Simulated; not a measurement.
One change: `O=CC[SiH2]O` becomes `O=CCC=O`.

PBE0-D4/def2-TZVP geometries, multiplicity 1. Each molecule was computed in one conformer, which needn't be the lowest.

```
                               property  `O=CC[SiH2]O`
HOMO–LUMO gap (ωB97M-V/def2-TZVPP) / eV          11.22
    HOMO energy (B3LYP/def2-TZVPP) / eV          -7.57
    LUMO energy (B3LYP/def2-TZVPP) / eV          -1.46
      HOMO energy (PBE/def2-TZVPP) / eV          -6.20
     LUMO energy (PBE0/def2-TZVPP) / eV          -1.19
     HOMO energy (PBE0/def2-TZVPP) / eV          -7.79
```

Question: What does the change do to each property? (Best estimate.)

Answer: the program gave:
```csv
property,`O=CCC=O`,shift
HOMO–LUMO gap (ωB97M-V/def2-TZVPP) / eV,10.70,-0.52
HOMO energy (B3LYP/def2-TZVPP) / eV,-7.45,0.12
LUMO energy (B3LYP/def2-TZVPP) / eV,-1.91,-0.45
HOMO energy (PBE/def2-TZVPP) / eV,-6.10,0.10
LUMO energy (PBE0/def2-TZVPP) / eV,-1.62,-0.43
HOMO energy (PBE0/def2-TZVPP) / eV,-7.67,0.12
```

With PBE0 the HOMO rises by 0.12 eV and the LUMO falls by 0.43 eV, so the gap narrows by about 0.55 eV. PBE moves the HOMO by 0.10 eV and ωB97M-V by 0.15 eV.

B3LYP here is the variant with VWN-RPA as its local correlation; programs differ in this.

Positive LUMOs are unbound, so they and the gaps depend on the basis.

Wall-clock times of runs on species here (9 to 11 atoms): PBE0-D4/def2-TZVPP single point (2 runs), 2.4 to 5.5 s each on 2 to 4 threads; PBE0-D4/def2-TZVP vibrational analysis, 5.7 min on 2 threads. The processor was Arm Neoverse V2 (where recorded). Some hosts were shared, so the times are rough. The program was a development build.
